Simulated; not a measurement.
All-electron atom: the polonium ion Po27+ in [Kr] 4d10 4f11.

Calculated with a radial shooting solver on a logarithmic mesh with Libxc functionals: scalar-relativistic Kohn-Sham, PBEsol, spin-polarised, spherical densities, finite nucleus; open shells are filled with parallel spins first (spin-orbit coupling, left out, can overturn this in heavy ions); Fermi nuclear charge, rms radius 5.5628 fm.

Energy parts (eV):
part                       energy
total                  -594538.11
kinetic                 677238.86
electron-nucleus      -1441362.24
Hartree                 179548.71
exchange-correlation     -9963.45

Orbitals (lengths in bohr, moments of r in powers of bohr):
orbital  occ.  eigenvalue (eV)      <r>      <r^2>
1s down     1        -93993.40  0.01554  0.0003358
1s up       1        -93993.39  0.01554  0.0003358
2s up       1        -17624.91  0.06539   0.005075
2s down     1        -17624.77  0.06539   0.005075
2p up       3        -15161.69  0.05967   0.004357
2p down     3        -15161.57  0.05967   0.004357
3s up       1        -4875.473   0.1686    0.03251
3s down     1        -4872.214   0.1685    0.03248
3p up       3        -4173.270   0.1708    0.03383
3p down     3        -4169.920   0.1707    0.03380
3d up       5        -3478.740   0.1548    0.02800
3d down     5        -3476.149   0.1547    0.02796
4s up       1        -1707.342   0.3639     0.1491
4s down     1        -1702.424   0.3641     0.1493
4p up       3        -1471.627   0.3856     0.1684
4p down     3        -1466.961   0.3859     0.1687
4d up       5        -1207.433   0.3971     0.1808
4d down     5        -1202.837   0.3975     0.1812
4f up       7        -921.0836   0.3896     0.1757
4f down     4        -916.0226   0.3904     0.1765

The highest occupied level is 4f down at -916.02 eV. Spin moment in Bohr magnetons: 3. For comparison, the ionisation energy in NIST's Atomic Spectra Database is 930 eV (theoretical). In exact Kohn-Sham theory the highest level is minus the ionisation energy; the functional's error, spin-orbit coupling or QED terms that a run lacks, the filling of open shells and the uncertainty of a tabulated value can all part the two. The spin density at the nucleus is -29.63 e/bohr^3 (1s 0.08, 2s -6.14, 3s -50.98, 4s 27.42). The electron density at the nucleus is 3.478e+06 e/bohr^3 (large components only).

The run behind this took 0.22 s of wall time on one thread (processor not recorded).
